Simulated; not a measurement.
Reaction (hydrogenolysis of a C–N bond): `N[CH2][Al]([OH])[SH]` + H₂ → `[CH3][Al]([OH])[SH]` + NH₃

Gas-phase electronic energies from the program, PBE0-D4/def2-TZVP geometries. CBS: MP2 limit from def2 TZ/QZ plus the TZ coupled-cluster correction, frozen cores. This one scheme is used for every species. DFT in def2-TZVPP. HSE06 is defined as in plane-wave codes. Each species was taken in one conformer, which may not be the lowest.

`N[CH2][Al]([OH])[SH]`:

Z-matrix (Å, degrees):
```
C
Al 1 1.971
N 1 1.470 2 118.0
H 1 1.096 2 108.9 3 123.8
H 1 1.096 2 108.9 3 -123.9
S 2 2.194 1 120.1 3 -0.4
O 2 1.693 1 120.8 3 179.6
H 3 1.012 1 111.2 2 59.6
H 3 1.012 1 111.2 2 -59.3
H 6 1.345 2 91.8 1 -0.0
H 7 0.955 2 125.5 1 -180.0
```

H₂:

Cartesian coordinates in Å:
```
H -0.289 -0.228 0.061
H 0.289 0.228 -0.061
```

`[CH3][Al]([OH])[SH]`:

Cartesian coordinates in Å:
```
C -0.687 -0.041 -1.208
Al 0.394 0.181 0.384
O 1.628 1.341 0.404
S 0.105 -1.014 2.199
H -0.599 -1.055 -1.609
H -1.747 0.128 -0.994
H -0.382 0.660 -1.988
H 2.201 1.508 1.149
H -0.913 -1.709 1.663
```

NH₃:

Cartesian coordinates in Å:
```
N -0.086 -0.110 -0.245
H 0.819 0.336 -0.332
H -0.730 0.591 0.101
H -0.002 -0.817 0.475
```

Is it downhill or uphill in electronic energy at CCSD(T)/CBS, and by how much? (An estimate is asked.)

The calculation gave: Downhill: ΔE = -133.4 kJ/mol.

What do these levels give: revPBE-D4, PBE0-D4, HSE06-D4, PBE-QIDH, PBE, r2SCAN, PBE0, HSE06, CAM-B3LYP, HF/def2-SVP, CCSD/def2-TZVPP, SCS-MP2/def2-QZVPP? (An estimate is asked.)

The calculation gave: revPBE-D4 -115.6, PBE0-D4 -128.8, HSE06-D4 -128.8, PBE-QIDH -135.5, PBE -125.8, r2SCAN -131.2, PBE0 -133.2, HSE06 -132.9, CAM-B3LYP -136.0, HF/def2-SVP -143.7, CCSD/def2-TZVPP -137.2, SCS-MP2/def2-QZVPP -134.2 kJ/mol.

What do rigid-rotor, harmonic-oscillator terms from PBE0-D4/def2-TZVP frequencies (298.15 K, 1 bar) make of the CCSD(T)/CBS value? (Estimate.)

Computed: ΔZPE = +15.7 kJ/mol, ΔH = -119.3 kJ/mol, ΔS = 40 J/(mol·K), ΔG = -131.1 kJ/mol. Modes under 50 cm⁻¹ make the entropy rough.

Largest T1 diagnostic among the species: 0.012.

In def2-TZVPP, CCSD(T) changes the Hartree–Fock value by +17.2 kJ/mol (the triples alone add +4.3 kJ/mol) and MP2 changes it by +16.6 kJ/mol. Leaving LDA and LC-ωPBE aside and taking each functional with its dispersion term where it has one, the values, not all of them listed here, spread over 22.4 kJ/mol, from B97M-V to revPBE-D4. LDA lies +7.3 kJ/mol from PBE without D4. The D4 term adds +8.0 kJ/mol with B3LYP and +4.4 kJ/mol with PBE0; it sums over pairs of atoms, weighted by their polarisabilities, and B3LYP, whose exchange is more repulsive, gets the larger term.

B3LYP here is the variant with VWN-RPA as its local correlation; programs differ in this.

Wall-clock times of runs on species here (2 to 11 atoms): revPBE-D4/def2-TZVPP single point (4 runs), 0.1 to 3.1 s each on 2 to 4 threads; PBE-D4/def2-TZVPP single point (4 runs), 0.1 to 3.9 s each on 2 to 4 threads; CCSD(T)/def2-SVP single point (4 runs), 0.1 to 4.8 s each on 2 to 4 threads; HSE06-D4/def2-TZVPP single point, 6 s on 2 threads; MP2/def2-QZVPP single point (2 runs), 26 to 30 s each on 2 to 4 threads; PBE0-D4/def2-TZVP vibrational analysis (4 runs), 0.15 s to 2.7 min each on 2 to 4 threads. They ran on AMD EPYC 7R13 or Arm Neoverse V1 (where recorded). Some hosts were shared with other jobs. The program was a development build.
